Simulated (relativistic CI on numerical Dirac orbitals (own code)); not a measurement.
Line list: Electric-dipole lines, Fm XLVI

Method of calculation: Dirac-Coulomb-Breit CI, orbitals from a KLI potential per configuration, a model potential for QED, unscaled Slater integrals (own radial code, finite nucleus).

Configurations in the expansion (outside the closed core [Ar] 3d10): 4s2 4p6 4d10 4f9, 4s2 4p6 4d9 4f10, 4s2 4p6 4d10 4f8 5s, 4s2 4p6 4d8 4f11, 4s2 4p5 4d10 4f10, 4s2 4p6 4d10 4f7 5s2, 4s2 4p6 4d10 4f8 5p, 4s2 4p6 4d10 4f8 5d, 4s 4p6 4d10 4f10, 4p6 4d10 4f11, 4s 4p5 4d10 4f11, 4p6 4d10 4f9 5s2. Levels of other configurations are missing.

```tsv
λ vac (nm)	Lower	Upper	A (s⁻¹)	E lower (10³ cm⁻¹)	E upper (10³ cm⁻¹)
2.9261	4s2 4p6 4d10 4f9 4I°_15/2 [1]	4s2 4p6 4d9 4f10 4I_15/2 [400]	1.81e+12	0.0	3417.6
2.9356	4s2 4p6 4d10 4f9 4I°_15/2 [1]	4s2 4p6 4d9 4f10 6H_15/2 [383]	1.06e+12	0.0	3406.5
2.9429	4s2 4p6 4d10 4f9 4I°_15/2 [1]	4s2 4p6 4d9 4f10 4I_15/2 [372]	5.33e+10	0.0	3398.1
2.9446	4s2 4p6 4d10 4f9 4I°_15/2 [1]	4s2 4p6 4d10 4f8 5s 6H_15/2 [367]	7.01e+10	0.0	3396.1
2.9494	4s2 4p6 4d10 4f9 4I°_15/2 [1]	4s2 4p6 4d9 4f10 4K_15/2 [363]	8.28e+11	0.0	3390.5
2.9567	4s2 4p6 4d10 4f9 4F°_9/2 [2]	4s2 4p6 4d9 4f10 2G_9/2 [396]	1.69e+11	33.6	3415.8
2.9570	4s2 4p6 4d10 4f9 4F°_9/2 [2]	4s2 4p6 4d9 4f10 2G_9/2 [395]	3.07e+11	33.6	3415.3
2.9734	4s2 4p6 4d10 4f9 4F°_9/2 [2]	4s2 4p6 4d9 4f10 4G_9/2 [369]	1.46e+12	33.6	3396.7
2.9745	4s2 4p6 4d10 4f9 4G°_11/2 [3]	4s2 4p6 4d9 4f10 4G_11/2 [385]	1.57e+11	46.6	3408.5
2.9813	4s2 4p6 4d10 4f9 4I°_15/2 [1]	4s2 4p6 4d9 4f10 6I_15/2 [315]	1.05e+11	0.0	3354.2
2.9899	4s2 4p6 4d10 4f9 4I°_15/2 [1]	4s2 4p6 4d9 4f10 6H_15/2 [308]	4.20e+10	0.0	3344.6
3.0021	4s2 4p6 4d10 4f9 4G°_11/2 [3]	4s2 4p6 4d9 4f10 6G_13/2 [345]	1.35e+11	46.6	3377.6
3.0128	4s2 4p6 4d10 4f9 4G°_11/2 [3]	4s2 4p6 4d9 4f10 4H_13/2 [328]	7.06e+11	46.6	3365.7
3.0214	4s2 4p6 4d10 4f9 4F°_9/2 [2]	4s2 4p6 4d9 4f10 4H_11/2 [306]	9.49e+10	33.6	3343.3
3.0267	4s2 4p6 4d10 4f9 2D°_5/2 [5]	4s2 4p6 4d9 4f10 4D_7/2 [387]	1.65e+11	105.4	3409.3
3.0300	4s2 4p6 4d10 4f9 2D°_5/2 [5]	4s2 4p6 4d9 4f10 2F_7/2 [382]	7.48e+11	105.4	3405.7
3.0309	4s2 4p6 4d10 4f9 2D°_5/2 [5]	4s2 4p6 4d10 4f8 5s 4H_7/2 [381]	1.20e+11	105.4	3404.8
3.0345	4s2 4p6 4d10 4f9 4F°_9/2 [2]	4s2 4p6 4d9 4f10 2G_9/2 [292]	2.73e+11	33.6	3329.0
3.0353	4s2 4p6 4d10 4f9 4F°_9/2 [2]	4s2 4p6 4d9 4f10 4G_11/2 [291]	1.05e+12	33.6	3328.2
3.0473	4s2 4p6 4d10 4f9 4G°_11/2 [3]	4s2 4p6 4d9 4f10 4G_11/2 [291]	5.43e+11	46.6	3328.2
3.0550	4s2 4p6 4d10 4f9 6H°_13/2 [7]	4s2 4p6 4d9 4f10 4I_15/2 [400]	1.02e+11	144.2	3417.6
3.0620	4s2 4p6 4d10 4f9 4F°_9/2 [2]	4s2 4p6 4d9 4f10 4G_11/2 [272]	3.55e+11	33.6	3299.4
3.0786	4s2 4p6 4d10 4f9 6H°_15/2 [8]	4s2 4p6 4d9 4f10 6H_15/2 [383]	7.86e+10	158.2	3406.5
3.0944	4s2 4p6 4d10 4f9 6F°_9/2 [11]	4s2 4p6 4d9 4f10 4G_11/2 [385]	3.08e+11	176.9	3408.5
3.0985	4s2 4p6 4d10 4f9 4I°_15/2 [1]	4s2 4p6 4d9 4f10 4K_17/2 [239]	7.36e+10	0.0	3227.4
3.1015	4s2 4p6 4d10 4f9 4G°_11/2 [3]	4s2 4p6 4d9 4f10 4H_13/2 [258]	2.91e+11	46.6	3270.8
3.1140	4s2 4p6 4d10 4f9 4D°_5/2 [15]	4s2 4p6 4d9 4f10 4D_7/2 [387]	2.78e+11	198.0	3409.3
3.1153	4s2 4p6 4d10 4f9 6H°_13/2 [7]	4s2 4p6 4d9 4f10 6I_15/2 [315]	1.50e+11	144.2	3354.2
3.1167	4s2 4p6 4d10 4f9 2F°_7/2 [6]	4s2 4p6 4d9 4f10 2G_9/2 [292]	2.48e+11	120.5	3329.0
3.1184	4s2 4p6 4d10 4f9 4G°_11/2 [3]	4s2 4p6 4d9 4f10 4H_13/2 [250]	1.41e+11	46.6	3253.4
3.1187	4s2 4p6 4d10 4f9 6H°_15/2 [8]	4s2 4p6 4d9 4f10 4K_17/2 [327]	6.40e+10	158.2	3364.7
3.1216	4s2 4p6 4d10 4f9 4I°_15/2 [1]	4s2 4p6 4d9 4f10 4K_17/2 [227]	8.92e+11	0.0	3203.5
3.1224	4s2 4p6 4d10 4f9 2D°_5/2 [5]	4s2 4p6 4d9 4f10 2F_7/2 [280]	3.95e+11	105.4	3308.0
3.1246	4s2 4p6 4d10 4f9 6H°_13/2 [7]	4s2 4p6 4d9 4f10 6H_15/2 [308]	2.84e+11	144.2	3344.6
3.1251	4s2 4p6 4d10 4f9 4H°_13/2 [17]	4s2 4p6 4d9 4f10 4I_15/2 [400]	3.34e+11	217.7	3417.6
3.1348	4s2 4p6 4d10 4f9 4L°_19/2 [16]	4s2 4p6 4d9 4f10 4M_21/2 [361]	3.72e+11	199.2	3389.2
3.1418	4s2 4p6 4d10 4f9 6H°_15/2 [8]	4s2 4p6 4d9 4f10 6I_17/2 [302]	1.87e+11	158.2	3341.1
3.1420	4s2 4p6 4d10 4f9 4F°_7/2 [10]	4s2 4p6 4d9 4f10 4G_9/2 [320]	1.62e+11	173.8	3356.5
3.1518	4s2 4p6 4d10 4f9 4H°_13/2 [17]	4s2 4p6 4d9 4f10 4K_15/2 [363]	1.36e+11	217.7	3390.5
3.1576	4s2 4p6 4d10 4f9 2H°_9/2 [19]	4s2 4p6 4d9 4f10 4G_11/2 [364]	1.71e+11	223.7	3390.6
3.1582	4s2 4p6 4d10 4f9 6F°_9/2 [11]	4s2 4p6 4d9 4f10 4H_11/2 [306]	1.11e+11	176.9	3343.3
3.1609	4s2 4p6 4d10 4f9 4F°_9/2 [2]	4s2 4p6 4d9 4f10 4G_11/2 [224]	8.56e+10	33.6	3197.2
3.1662	4s2 4p6 4d10 4f9 6H°_15/2 [8]	4s2 4p6 4d9 4f10 6K_17/2 [284]	7.64e+10	158.2	3316.6
3.1686	4s2 4p6 4d10 4f9 4K°_17/2 [12]	4s2 4p6 4d9 4f10 4L_19/2 [309]	2.81e+11	190.0	3345.9
3.1921	4s2 4p6 4d10 4f9 4G°_11/2 [3]	4s2 4p6 4d9 4f10 4H_13/2 [217]	1.10e+11	46.6	3179.3
```

Terms are leading LS components. Brackets give the number of a level in order of energy, since labels repeat. The list gives strong lines, with weight on those to low levels, without lines whose two gauges differ by over a factor of 2.5, among the lowest 400 of 9660 levels, so that lines to higher ones, which can be the strongest, are missing. Levels whose partners in the same complex of configurations lie outside the list can be far off, and so can their lines. Rates are taken at the computed energies, electric ones in the length gauge.

At this charge energies of transitions that change n are usually good to better than 1 %, and those within a shell (Δn = 0) to a few per cent.

LS names give the leading component of a level, which can be under half, so a name can repeat, a term be missing and a line seem to break the LS rules.

Run time: the calculation behind this took 19 s on one thread (processor not recorded).
